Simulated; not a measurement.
Cost and result up the ladder for trans-Ni(CN)2(AsMe3)2 (C8H18As2N2Ni) (31 atoms). Charge 0, multiplicity 1. Geometry: PBE-D4/def2-SVP.

```
atom   x (Å)   y (Å)   z (Å)
 Ni1  -0.009  -0.006   0.005
  C2   0.325  -0.950  -1.543
  N3   0.571  -1.569  -2.520
 As4  -1.408   1.432  -1.042
  C5  -3.168   1.578  -0.209
  C6  -0.766   3.276  -1.001
  C7  -1.809   1.121  -2.927
  H8  -3.772   2.356  -0.716
  H9  -3.009   1.836   0.855
 H10  -3.683   0.601  -0.274
 H11  -0.604   3.547   0.060
 H12   0.195   3.340  -1.545
 H13  -1.508   3.954  -1.466
 H14  -0.857   1.095  -3.489
 H15  -2.287   0.128  -3.025
 H16  -2.477   1.912  -3.321
 C17  -0.329   0.949   1.548
 N18  -0.552   1.592   2.515
As19   1.394  -1.442   1.048
 C20   3.193  -1.459   0.288
 C21   1.698  -1.209   2.962
 C22   0.850  -3.311   0.886
 H23   3.814  -2.231   0.783
 H24   3.654  -0.462   0.422
 H25   3.093  -1.673  -0.793
 H26   2.093  -0.191   3.134
 H27   0.726  -1.287   3.484
 H28   2.406  -1.972   3.342
 H29  -0.128  -3.449   1.384
 H30   0.745  -3.532  -0.193
 H31   1.606  -3.975   1.349
```

The program on 4 threads of Arm Neoverse V1 on a shared host. Times are rough, and most runs start from the orbitals of an earlier one. No level here is sound enough to serve as a yardstick. Binding counts from free atoms at the same level (Ni triplet, C triplet, N quartet, As quartet, H doublet; other spins of the atoms weren't run), without zero-point energy or a counterpoise term.

The 6-31G sets use Cartesian d functions. B3LYP takes the VWN-RPA correlation.

Run but left out: HF/STO-3G, HF/6-31G (restricted singlet, unstable in another Hartree–Fock run and untested here); MP2/def2-SVP (restricted singlet, unstable towards broken spin symmetry).

```csv
level,functions,wall time
PBE-D4/def2-SVP,325,12 s
B3LYP-D4/6-31G,213,14 s
PBE0-D4/def2-SVP,325,24 s
PBE-D4/def2-TZVP (with forces),559,29 s
r2SCAN-D4/def2-TZVP (with forces),559,52 s
PBE0-D4/def2-TZVP,559,72 s
```

Question: Estimate what each level gives for the binding energy per atom (eV).

Answer: 
| level | binding energy per atom (eV) | remarks |
| --- | --- | --- |
| PBE-D4/def2-SVP | 4.17 | restricted SCF unstable in HF |
| B3LYP-D4/6-31G | 3.94 | restricted SCF unstable in HF |
| PBE0-D4/def2-SVP | 4.05 | restricted SCF unstable in HF |
| PBE-D4/def2-TZVP (with forces) | 4.13 | restricted SCF unstable in HF |
| r2SCAN-D4/def2-TZVP (with forces) | 4.02 | restricted SCF unstable in HF |
| PBE0-D4/def2-TZVP | 4.01 | restricted SCF unstable in HF |
